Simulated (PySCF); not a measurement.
C3H8Se (SMILES CC(C)[SeH]), singlet, geometry from GFN2-xTB; HF/6-31G, COSMO(dichloromethane) in PySCF.

Here is a job for PySCF.
```python
from pyscf import gto, scf, solvent

mol = gto.Mole()
mol.atom = '''
    Se   -0.88663195    0.14029238    0.48454031
    H    -1.77741102   -0.36445231   -0.53675714
    C     0.73384674    0.14042310   -0.70327339
    C     0.97177221   -1.24657163   -1.26801014
    C     1.90981513    0.64322257    0.11337209
    H     0.49977241    0.84753613   -1.50464586
    H     1.84458641   -1.23269740   -1.91928200
    H     1.15138516   -1.95930309   -0.46556141
    H     0.11544862   -1.58659744   -1.84828575
    H     1.70236877    1.63076209    0.52388081
    H     2.79710725    0.70963434   -0.51405659
    H     2.11962443   -0.03726725    0.93780633
'''
mol.basis = '6-31g'
mol.verbose = 4
mol.build()

mf = scf.RHF(mol)
mf = mf.PCM()
mf.with_solvent.method = 'COSMO'
mf.with_solvent.eps = 8.93
mf.kernel()
```

The log (banner, timings and long lists left out):

```
PySCF version 2.14.0

[INPUT] verbose = 4
[INPUT] num. atoms = 12
[INPUT] num. electrons = 60
[INPUT] charge = 0
[INPUT] spin (= nelec alpha-beta = 2S) = 0
[INPUT] symmetry False subgroup None
[INPUT] Mole.unit = angstrom
[INPUT] Symbol           X                Y                Z      unit          X                Y                Z       unit  Magmom
[INPUT]  1 Se    -0.886631950000   0.140292380000   0.484540310000 AA   -1.675491558789   0.265114175563   0.915648482212 Bohr   0.0
[INPUT]  2 H     -1.777411020000  -0.364452310000  -0.536757140000 AA   -3.358820038584  -0.688715051365  -1.014323990005 Bohr   0.0
[INPUT]  3 C      0.733846740000   0.140423100000  -0.703273390000 AA    1.386769356005   0.265361200562  -1.328994097794 Bohr   0.0
[INPUT]  4 C      0.971772210000  -1.246571630000  -1.268010140000 AA    1.836383332363  -2.355678975353  -2.396191887771 Bohr   0.0
[INPUT]  5 C      1.909815130000   0.643222570000   0.113372090000 AA    3.609027544251   1.215514494439   0.214242200270 Bohr   0.0
[INPUT]  6 H      0.499772410000   0.847536130000  -1.504645860000 AA    0.944432979514   1.601611166374  -2.843368589861 Bohr   0.0
[INPUT]  7 H      1.844586410000  -1.232697400000  -1.919282000000 AA    3.485763127995  -2.329460480463  -3.626917335807 Bohr   0.0
[INPUT]  8 H      1.151385160000  -1.959303090000  -0.465561410000 AA    2.175802616289  -3.702546235114  -0.879783559066 Bohr   0.0
[INPUT]  9 H      0.115448620000  -1.586597440000  -1.848285750000 AA    0.218166273259  -2.998234631536  -3.492753867436 Bohr   0.0
[INPUT] 10 H      1.702368770000   1.630762090000   0.523880810000 AA    3.217010738313   3.081693724423   0.989991252815 Bohr   0.0
[INPUT] 11 H      2.797107250000   0.709634340000  -0.514056590000 AA    5.285766643535   1.341014551186  -0.971426167628 Bohr   0.0
[INPUT] 12 H      2.119624430000  -0.037267250000   0.937806330000 AA    4.005509659637  -0.070424895916   1.772197121583 Bohr   0.0

nuclear repulsion = 260.904021174123
number of shells = 42
number of NR pGTOs = 188
number of NR cGTOs = 70
basis = 6-31g
ecp = {}

******** <class 'pyscf.solvent._attach_solvent.PCMRHF'> ********
method = PCMRHF
initial guess = minao
damping factor = 0
level_shift factor = 0
DIIS = <class 'pyscf.scf.diis.CDIIS'>
diis_start_cycle = 1
diis_space = 8
diis_damp = 0
SCF conv_tol = 1e-09
SCF conv_tol_grad = None
SCF max_cycles = 50
direct_scf = True
direct_scf_tol = 1e-13
******** <class 'pyscf.solvent.pcm.PCM'> (In testing) ********

WARN: PCM is an experimental feature. It is still in testing.
Features and APIs may be changed in the future.

lebedev_order = 29 (302 grids per sphere)
eps = 8.93
frozen = False
Set gradient conv threshold to 3.16228e-05
Initial guess from minao.
PCM E_diel = -0.000524896770717774
Solvent Energy = -0.000524896770717774
init E= -2517.2432198966
  HOMO = -0.259150347258226  LUMO = 0.0588825811301144  gap/eV = 8.65412
PCM E_diel = -0.00967558036446492
Solvent Energy = -0.00967558036446492
cycle= 1 E= -2517.64253058204  delta_E= -0.399  |g|= 0.355  |ddm|= 2.86
  HOMO = -0.321480036368786  LUMO = 0.129048632514462  gap/eV = 12.25951
PCM E_diel = -0.00515827719237443
Solvent Energy = -0.00515827719237443
cycle= 2 E= -2517.6820403252  delta_E= -0.0395  |g|= 0.164  |ddm|= 0.645
  HOMO = -0.335843500274265  LUMO = 0.141716075017194  gap/eV = 12.99506
PCM E_diel = -0.00553636606509667
Solvent Energy = -0.00553636606509667
cycle= 3 E= -2517.68753926497  delta_E= -0.0055  |g|= 0.0354  |ddm|= 0.191
  HOMO = -0.337481710522202  LUMO = 0.142075459408173  gap/eV = 13.04942
PCM E_diel = -0.00526843706787905
Solvent Energy = -0.00526843706787905
cycle= 4 E= -2517.68806408419  delta_E= -0.000525  |g|= 0.00418  |ddm|= 0.0877
  HOMO = -0.336355673872939  LUMO = 0.142993807427079  gap/eV = 13.04376
PCM E_diel = -0.00520123240927154
Solvent Energy = -0.00520123240927154
cycle= 5 E= -2517.68807776174  delta_E= -1.37e-05  |g|= 0.00124  |ddm|= 0.0163
  HOMO = -0.336851028940605  LUMO = 0.14277983611001  gap/eV = 13.05142
PCM E_diel = -0.0051826380521146
Solvent Energy = -0.0051826380521146
cycle= 6 E= -2517.6880788991  delta_E= -1.14e-06  |g|= 0.000439  |ddm|= 0.00457
  HOMO = -0.336825572845584  LUMO = 0.142843015039241  gap/eV = 13.05245
PCM E_diel = -0.00517591851988084
Solvent Energy = -0.00517591851988084
cycle= 7 E= -2517.68807901614  delta_E= -1.17e-07  |g|= 0.000154  |ddm|= 0.00107
  HOMO = -0.33683291818761  LUMO = 0.142842819903592  gap/eV = 13.05264
PCM E_diel = -0.00517143023577203
Solvent Energy = -0.00517143023577203
cycle= 8 E= -2517.68807904155  delta_E= -2.54e-08  |g|= 4.23e-05  |ddm|= 0.000641
  HOMO = -0.336844264044367  LUMO = 0.142836837625915  gap/eV = 13.05279
PCM E_diel = -0.00517051455209707
Solvent Energy = -0.00517051455209707
cycle= 9 E= -2517.68807904341  delta_E= -1.85e-09  |g|= 9.76e-06  |ddm|= 0.000177
  HOMO = -0.336844453323601  LUMO = 0.142836541967569  gap/eV = 13.05278
PCM E_diel = -0.00517037077189623
Solvent Energy = -0.00517037077189623
cycle= 10 E= -2517.68807904348  delta_E= -7.09e-11  |g|= 1.64e-06  |ddm|= 4.6e-05
  HOMO = -0.336844393120042  LUMO = 0.142836624208337  gap/eV = 13.05279
PCM E_diel = -0.00517036962187229
Solvent Energy = -0.00517036962187229
Extra cycle  E= -2517.68807904348  delta_E= 2.73e-12  |g|= 6.85e-07  |ddm|= 4.07e-06
converged SCF energy = -2517.68807904348
```
